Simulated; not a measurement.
A made-up structure of CH5B2O (charge +1), closed shell:

```xyz
9
angstrom
B -0.8069 1.1861 -1.1190
B 0.0348 0.1302 -0.1634
C 0.7785 -1.1139 0.2764
O 0.3841 0.0202 1.2463
H -0.2360 2.0961 -1.6338
H -0.0986 0.0624 -1.3036
H 0.2238 -2.0305 0.4616
H 1.8605 -1.1930 0.2799
H -0.2655 -0.1245 1.9574
```

It is relaxed with PBE-D4/def2-SVP and then PBE0-D4/def2-TZVP. Atoms count as bonded within 1.22 times the sum of their covalent radii (H–H: 0.88 Å). The end point is not checked to be a true minimum.

Q: Does its bonding change? (A judgement: the text doesn't fix the answer.)

A: Computed: Yes. Formed: none; broken: B2–H6.

Where it ends: The first stage lowers the energy by 4.40 eV in 22 steps. It ends as CH₅B₂O ([BH2][B]1[CH2][OH]1), total charge +1:
```xyz
9
angstrom
B -0.1220 1.2045 -1.2162
B 0.2917 -0.0043 -0.1654
C 0.5780 -1.3913 0.3717
O 0.5146 -0.1365 1.2678
H -1.2671 1.4106 -1.4735
H 0.7326 1.8585 -1.7270
H -0.2481 -2.0743 0.5538
H 1.5770 -1.8068 0.4510
H -0.1820 -0.0274 1.9397
```

Labels in which every atom is bracketed show which atoms are joined, not bond orders.

For scale, one of the runs: PBE0-D4/def2-TZVP relaxation, 154 basis functions, launched by `dft run in.yaml --threads 2 --pin off --events-out ev --progress --plain --max-ram 4352MiB`. The run took about 17 s on 2 CPU threads of an Intel Xeon 6975P-C (shared host).
